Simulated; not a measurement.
Li2+, configuration 1s1 (the NIST ground configuration). All-electron calculation, non-relativistic Kohn-Sham, HCTH/407, spin-unpolarised, spherical densities, point nucleus; without spin polarisation the odd electron is poorly described. Program: a radial shooting solver on a logarithmic mesh with Libxc functionals.

Normalised radial functions P(r) = r R(r), r in bohr:

```
   r/bohr * 1s (the largest magnitude, 1.26, reaches the edge; | marks zero)
  0.02275 |         *
  0.02869 |           *
   0.0359 |             *
  0.04527 |                 *
  0.05664 |                    *
  0.07142 |                         *
  0.08936 |                              *
   0.1127 |                                   *
    0.141 |                                        *
   0.1778 |                                              *
   0.2224 |                                                  *
   0.2805 |                                                     *
   0.3509 |                                                      *
   0.4426 |                                                    *
   0.5537 |                                               *
   0.6983 |                                      *
   0.8736 |                             *
    1.102 |                  *
    1.378 |          *
    1.738 |    *
```

1s: eigenvalue -99.233 eV, 0 radial nodes, <r> = 0.514 bohr, 90 % of the charge inside 0.919 bohr.

Cost: the calculation behind this took 0.02 s of wall time on one thread (processor not recorded).
